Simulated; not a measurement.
Ionisation of neutral neptunium, [Rn] 5f4 6d1 7s2, to [Rn] 5f4 6d1 7s1 as the strength of local exchange is varied. Method: non-relativistic Kohn-Sham, Slater X-alpha exchange (alpha = 2/3 is LDA exchange), no correlation, spin-polarised, spherical densities, point nucleus; open shells are filled with parallel spins first (spin-orbit coupling, left out, can overturn this in heavy ions); relativity is left out, which matters for an element this heavy; computed with a radial shooting solver on a logarithmic mesh with Libxc functionals.

alpha  E(Np) (hartree)  exchange (hartree)  IE (eV)  -e of the level emptied (eV)  <r> of it (bohr)
0.651      -26305.7919           -412.7735    4.251                    2.453 (7s)             4.962
0.667      -26315.9389           -423.0833    4.305                    2.511 (7s)             4.940
0.8        -26400.4383           -509.0871    4.775                    3.014 (7s)             4.763
0.84       -26425.9050           -535.0588    4.922                    3.174 (7s)             4.712
0.88       -26451.3963           -561.0795    5.073                    3.337 (7s)             4.662
0.932      -26484.5717           -594.9794    5.272                    3.555 (7s)             4.599
0.937      -26487.7639           -598.2434    5.292                    3.576 (7s)             4.593
0.947      -26494.1493           -604.7736    5.331                    3.619 (7s)             4.581

NIST Atomic Spectra Database: 6.266 eV (measured). The central value is not met in this range of alpha. Relativity is left out here, which matters for elements this heavy. Open shells are spherical and high-spin; term and fine-structure splittings are not resolved.

Cost: 16 timed runs behind this needed 0.28 to 0.3 s of wall time each (median 0.29 s), on one thread (processor not recorded).
